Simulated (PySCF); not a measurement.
Order these species by their calculated properties.

All species are isolated and taken at one optimised geometry, non-relativistic unless stated. Electronic properties by PySCF.

Dipoles, sizes and rotational constants follow the conformer. The torsions of the flexible species, by atom-mapped SMILES:
- `[O:1]=[C:2]([CH2:3][SiH2:4][OH:5])[CH:6]([F:7])[F:8]`: O1–C2–C3–Si4 -71°, C2–C3–Si4–O5 48°, O1–C2–C6–F7 112°, H–O5–Si4–C3 -18°
- `[CH3:1][CH2:2][S:3][C@H:4]1[CH2:5][SiH2:6]1`: C1–C2–S3–C4 -81°, C2–S3–C4–C5 -77°
- `[F:1][C:2]1=[C:3]([C:4]([F:5])([F:6])[F:7])[C@H:8]1[F:9]`: C2–C3–C4–F5 -4°
- `[F:1]/[CH:2]=[C:3](/[F:4])[C:5]([F:6])=[C:7]([F:8])[F:9]`: C2–C3–C5–F6 -148°
- `[F:1][C:2]([F:3])([F:4])[C:5]1=[CH:6][C:7]1([F:8])[F:9]`: F1–C2–C5–C6 120°
- `[CH3:1][CH:2]([CH3:3])[S:4][C@@H:5]1[CH2:6][Si@H:7]1[SH:8]`: C1–C2–S4–C5 -85°, C2–S4–C5–C6 -75°, H–S8–Si7–C6 112°
- `[CH2:1]=[CH:2][Si@@H:3]([Cl:4])[SiH2:5][C:6]#[N:7]`: C1–C2–Si3–Cl4 -166°, C2–Si3–Si5–C6 50°
- `[SiH3:1][SiH2:2][CH2:3][SiH2:4][S:5][SiH3:6]`: Si1–Si2–C3–Si4 -54°, Si2–C3–Si4–S5 -49°, C3–Si4–S5–Si6 -61°
- `[CH3:1][S:2][C:3]1([SiH2:4][SH:5])[CH2:6][CH2:7][CH2:8]1`: C1–S2–C3–Si4 62°, S2–C3–Si4–S5 48°, H–S5–Si4–C3 -17°

The conformers of `C=CCO[Si](N)(O)O` aren't listed.

Task: Rank by HOMO–LUMO gap, lowest first (B3LYP/def2-SVPD at GFN2-xTB geometries).
A. `O=C(C[SiH2]O)C(F)F`
B. `C=CCO[Si](N)(O)O`
C. `F/C=C(/F)C(F)=C(F)F`
D. `CCS[C@H]1C[SiH2]1`
E. `FC(F)(F)C1=CC1(F)F`
F. `FC1=C(C(F)(F)F)[C@H]1F`

Result: D (5.38 eV), C (5.55 eV), A (5.91 eV), B (6.90 eV), E (7.02 eV), F (7.63 eV).

Task: Rank by static isotropic polarisability, lowest first (B3LYP/def2-SVPD at GFN2-xTB geometries).
A. `C=CCO[Si](N)(O)O`
B. `FC(F)(F)C1=CC1(F)F`
C. `F/C=C(/F)C(F)=C(F)F`
D. `O=C(C[SiH2]O)C(F)F`
E. `[SiH2]1[C@H](C1)SCC`

Result: B (49.1 au), C (55.0 au), D (69.9 au), A (78.9 au), E (98.3 au).

Task: Give the two extremes of that set as polarisability volumes in Å³.

Result: `FC(F)(F)C1=CC1(F)F`: 7.27 Å³; `CCS[C@H]1C[SiH2]1`: 14.56 Å³.

Task: Rank by smallest rotational constant, lowest first (GFN2-xTB).
A. `[SiH3][SiH2]C[SiH2]S[SiH3]`
B. `C=C[Si@@H](Cl)[SiH2]C#N`
C. `FC(C(=O)C[SiH2]O)F`
D. `CSC1([SiH2]S)CCC1`
E. `F/C=C(/F)C(F)=C(F)F`
F. `CC(C)S[C@@H]1C[Si@H]1S`
G. `[SiH2]1C[C@@H]1SCC`

Result: F (0.455 GHz), A (0.585 GHz), B (0.671 GHz), D (0.753 GHz), E (0.903 GHz), C (0.979 GHz), G (1.270 GHz).

Task: By how much do the two ends of that ranking differ?

Result: By 0.815 GHz, between `CCS[C@H]1C[SiH2]1` and `CC(C)S[C@@H]1C[Si@H]1S`.

Task: Rank by lowest triplet excitation (Tamm–Dancoff), lowest first (TDA B3LYP/def2-SVPD at GFN2-xTB geometries).
A. `FC(F)(F)C1=CC1(F)F`
B. `O=C(C[SiH2]O)C(F)F`
C. `F/C=C(/F)C(F)=C(F)F`
D. `CCS[C@H]1C[SiH2]1`

Result: C (3.30 eV), B (3.66 eV), D (4.20 eV), A (4.80 eV).

Task: Give the two extremes of that set in kJ/mol.

Result: `F/C=C(/F)C(F)=C(F)F`: 318 kJ/mol; `FC(F)(F)C1=CC1(F)F`: 463 kJ/mol.

Task: Rank by lowest singlet excitation, lowest first (TDDFT B3LYP/def2-SVPD at GFN2-xTB geometries).
A. `FC(F)(F)C1=CC1(F)F`
B. `FC1=C(C(F)(F)F)[C@H]1F`
C. `F/C=C(/F)C(F)=C(F)F`
D. `C(CO[Si](N)(O)O)=C`
E. `O=C(C[SiH2]O)C(F)F`
F. `CCS[C@@H]1[SiH2]C1`

Result: E (4.22 eV), F (4.48 eV), C (5.48 eV), A (5.58 eV), D (6.14 eV), B (6.57 eV).

Task: Rank by electronic spatial extent ⟨r²⟩ about the centre of nuclear charge, highest first (B3LYP/def2-SVPD at GFN2-xTB geometries).
A. `C1C(F)(C=1C(F)(F)F)F`
B. `[C@H]1([SiH2]C1)SCC`
C. `F/C=C(/F)C(F)=C(F)F`
D. `FC1[C@@H](C=1C(F)(F)F)F`
E. `[SiH2](CC(=O)C(F)F)O`

Result: E (1208 bohr²), D (1167 bohr²), A (1130 bohr²), C (1116 bohr²), B (1009 bohr²).

Task: By how much do the two ends of that ranking differ?

Result: By 199 bohr², between `O=C(C[SiH2]O)C(F)F` and `CCS[C@H]1C[SiH2]1`.

Run times: 10 timed runs behind this (inputs of 10 to 20 atoms) took 33 s to 1.9 min of wall time each (median 67 s), on one thread of various Arm Neoverse and Intel Xeon processors. The hosts were shared with other jobs.
